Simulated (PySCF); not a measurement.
## Stationary points of ThO₂

These are results of BP86/[Th Stuttgart RSC 1997 with ECP60, O def2-TZVP], scalar-relativistic core potentials, density fitting, no spin–orbit coupling, PySCF, not measurements.

Relaxations began from a few typed shapes. The search is not exhaustive: other isomers or separated fragments can lie lower, and high-lying points may rest on an excited occupation.

```csv
spin,group,bonds,angles,imaginary modes (cm⁻¹),ΔE (kJ/mol),ΔE with ZPE (kJ/mol)
singlet,C2v,Th–O 1.906 Å (×2),O–Th–O 117.6°,none,0.0,0.0
singlet,D∞h,Th–O 1.903 Å (×2),O–Th–O 180.0°,"130i, 130i",36.9,–
"singlet (closed shell, unstable to spin polarisation)",C2v,"O–O 1.497 Å, Th–O 2.072 Å (×2)","O–O–Th 68.8° (×2), O–Th–O 42.4°",none,477.2,478.8
```

The lowest minimum found is the singlet C2v: Th–O 1.906 Å (×2); O–Th–O 117.6°.

Formally Th is in oxidation state +4, with 0 electrons left for the f, d and s shells; the Mulliken f population is 1.00.

For the lowest minimum: with an element this heavy the missing spin–orbit coupling can shift these numbers.

Cost: 3 timed runs behind this (inputs of 3 atoms) needed 22 to 42 s of wall time each, on 4 threads (processor not recorded).
